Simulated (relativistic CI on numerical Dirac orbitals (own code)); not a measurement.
# Inner-shell lines of Ac85+

Method of calculation: Dirac-Coulomb-Breit CI, separate exchange-only KLI orbitals for each configuration, a model potential for QED, unscaled Slater integrals (own radial code, finite nucleus).

Configurations in the expansion: 1s2 2s2, 1s 2s2 2p, 1s 2s2 3p, 1s2 2s 2p, 1s 2s 2p2, 1s 2s 2p 3p. Levels of other configurations are missing.

The table holds the strongest lines. The upper levels have an inner-shell vacancy. Auger decay, open to those above the ionisation limit, is not computed, and radiative decays to configurations outside the model are missing too. Absolute energies can be off by a few tenths of a per cent, so close lines can change order. LS names give the leading component, which can be well under half, for lower levels too. Brackets number the levels in order of energy.

```
   λ (Å)                  Upper                Lower   A (s⁻¹)  gA (s⁻¹)
0.139771     1s 2s 2p2 5P_1 [8]  1s2 2s 2p 3P°_1 [3]  2.56e+16  7.67e+16
 0.13971     1s 2s 2p2 5P_1 [8]  1s2 2s 2p 3P°_0 [2]  1.31e+16  3.93e+16
0.139687    1s 2s 2p2 3D_3 [12]  1s2 2s 2p 3P°_2 [4]  2.58e+16  1.81e+17
0.139682    1s 2s 2p2 5P_2 [13]  1s2 2s 2p 3P°_2 [4]  1.63e+16  8.15e+16
 0.13968    1s 2s 2p2 3D_2 [15]  1s2 2s 2p 1P°_1 [5]  1.66e+16  8.28e+16
0.139638    1s 2s2 2p 3P°_1 [6]     1s2 2s2 1S_0 [1]  2.65e+16  7.94e+16
0.139588    1s 2s 2p2 3D_1 [17]  1s2 2s 2p 1P°_1 [5]  2.03e+16  6.10e+16
0.139541    1s 2s 2p2 3P_1 [14]  1s2 2s 2p 3P°_2 [4]  1.74e+16  5.22e+16
0.139404     1s 2s 2p2 3P_0 [9]  1s2 2s 2p 3P°_1 [3]  3.98e+16  3.98e+16
0.139365    1s 2s 2p2 1D_2 [18]  1s2 2s 2p 1P°_1 [5]  9.17e+15  4.58e+16
0.139182    1s 2s 2p2 1D_2 [18]  1s2 2s 2p 3P°_2 [4]  7.01e+15  3.50e+16
0.134294    1s 2s 2p2 3P_1 [14]  1s2 2s 2p 3P°_1 [3]  1.87e+16  5.60e+16
0.134253    1s 2s 2p2 3D_2 [15]  1s2 2s 2p 3P°_1 [3]  2.60e+16  1.30e+17
0.134237    1s 2s 2p2 3P_1 [14]  1s2 2s 2p 3P°_0 [2]  2.13e+16  6.39e+16
0.134196    1s 2s 2p2 5P_3 [20]  1s2 2s 2p 3P°_2 [4]  1.18e+16  8.24e+16
0.134194    1s 2s 2p2 3P_0 [16]  1s2 2s 2p 3P°_1 [3]  4.39e+16  4.39e+16
0.134168    1s 2s 2p2 3D_1 [17]  1s2 2s 2p 3P°_1 [3]  1.86e+16  5.57e+16
0.134111    1s 2s 2p2 3D_1 [17]  1s2 2s 2p 3P°_0 [2]  2.25e+16  6.74e+16
0.134044    1s 2s 2p2 1P_1 [23]  1s2 2s 2p 1P°_1 [5]  5.68e+16  1.71e+17
0.134039   1s 2s2 2p 1P°_1 [11]     1s2 2s2 1S_0 [1]  4.47e+16  1.34e+17
0.134012    1s 2s 2p2 3P_2 [21]  1s2 2s 2p 3P°_2 [4]  5.28e+16  2.64e+17
0.133962    1s 2s 2p2 1D_2 [18]  1s2 2s 2p 3P°_1 [3]  1.52e+16  7.62e+16
0.133942    1s 2s 2p2 3S_1 [22]  1s2 2s 2p 3P°_2 [4]  2.81e+16  8.43e+16
0.133891    1s 2s 2p2 3P_2 [24]  1s2 2s 2p 1P°_1 [5]  1.50e+16  7.48e+16
0.133876    1s 2s 2p2 1P_1 [23]  1s2 2s 2p 3P°_2 [4]  1.03e+16  3.10e+16
0.133775    1s 2s 2p2 1S_0 [25]  1s2 2s 2p 1P°_1 [5]  3.10e+16  3.10e+16
0.133723    1s 2s 2p2 3P_2 [24]  1s2 2s 2p 3P°_2 [4]  7.19e+15  3.59e+16
0.117079  1s 2s 2p 3p 3D_3 [44]  1s2 2s 2p 3P°_2 [4]  5.59e+15  3.91e+16
0.116054  1s 2s 2p 3p 3S_1 [38]  1s2 2s 2p 3P°_1 [3]  9.47e+15  2.84e+16
0.115983  1s 2s 2p 3p 3D_1 [41]  1s2 2s 2p 3P°_0 [2]  1.11e+16  3.34e+16
0.115905  1s 2s 2p 3p 3P_2 [53]  1s2 2s 2p 3P°_2 [4]  6.64e+15  3.32e+16
0.115889  1s 2s 2p 3p 5P_3 [54]  1s2 2s 2p 3P°_2 [4]  5.66e+15  3.97e+16
0.115874  1s 2s 2p 3p 3P_1 [55]  1s2 2s 2p 3P°_2 [4]  1.13e+16  3.38e+16
0.115806   1s 2s2 3p 1P°_1 [35]     1s2 2s2 1S_0 [1]  1.23e+16  3.70e+16
0.115782  1s 2s 2p 3p 3D_2 [43]  1s2 2s 2p 3P°_1 [3]  6.00e+15  3.00e+16
```

The calculation behind this took 0.31 s on one thread (processor not recorded).
